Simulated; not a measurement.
`[CH3][Al]([NH2])[SiH3]` + H₂O → `[CH3][Al]([NH2])[OH]` + SiH₄ at 600 K and 1 bar (formal hydrolysis of the Al–Si bond).

Isolated molecules relaxed with PBE0-D4/def2-TZVP; ΔE leaves out vibrations. CCSD(T)/CBS is the MP2 limit (def2-TZVPP, def2-QZVPP) plus CCSD(T) − MP2 in def2-TZVPP, frozen cores. This one scheme is used for every species. One conformer a species, not always the lowest.

```tsv
species	CCSD(T)/CBS energy (Eh)	H − E (kJ/mol)	S (J/(mol·K))
`[CH3][Al]([NH2])[SiH3]`	-628.70637	298.3	489.9
H₂O	-76.37941	76.8	212.8
`[CH3][Al]([NH2])[OH]`	-413.67161	258.6	437.3
SiH₄	-291.46306	108.7	242.3
```

H − E and S are ideal-gas, rigid-rotor, harmonic terms from PBE0-D4/def2-TZVP, for one conformer and one mirror image of each species. 1 Eh = 2625.50 kJ/mol, R = 8.31446 J/(mol·K).

Task: By hand: ΔE, ΔH, ΔS and ΔG.

Result: ΔE = (-413.67161) + (-291.46306) − (-628.70637) − (-76.37941) = -0.04889 Eh = -128.4 kJ/mol. Δ(H − E) = 258.6 + 108.7 − 298.3 − 76.8 = -7.8, so ΔH = -136.2 kJ/mol. ΔS = 437.3 + 242.3 − 489.9 − 212.8 = -23.1 J/(mol·K). ΔG = -136.2 − 600 × (-23.1)/1000 = -122.3 kJ/mol.

Task: By hand: the equilibrium constant, and the temperature at which ΔG would vanish if ΔH and ΔS stayed fixed.

Result: log₁₀ K = −ΔG/(RT ln 10) = 10.6. ΔG = 0 at ΔH/ΔS = 5896 K, far beyond where these terms or the molecules hold.

ΔH outweighs TΔS. A doubt of 5 kJ/mol in ΔE shifts log₁₀ K by 0.4 here. Other conformers and mirror images would add mixing entropy, several J/(mol·K) or more a flexible species. Modes under 60 cm⁻¹, often nearly free rotors, make the harmonic entropy too high. These are equilibria of isolated gas molecules and say nothing of rates. Largest T1 diagnostic: 0.012 (customary marks: 0.02 for closed shells, 0.045 for open ones).

Wall-clock times of runs on species here (3 to 12 atoms): PBE0-D4/def2-TZVPP single point (4 runs), 0.2 to 2.8 s each; PBE0-D4/def2-TZVP relaxation (4 runs), 0.8 to 21 s each; MP2/def2-QZVPP single point (2 runs), 17 to 19 s each; PBE0-D4/def2-TZVP vibrational analysis (4 runs), 0.8 s to 2.2 min each. They ran on 2 to 4 threads of Arm Neoverse V1 (where recorded). Some hosts were shared, and the program was a development build.
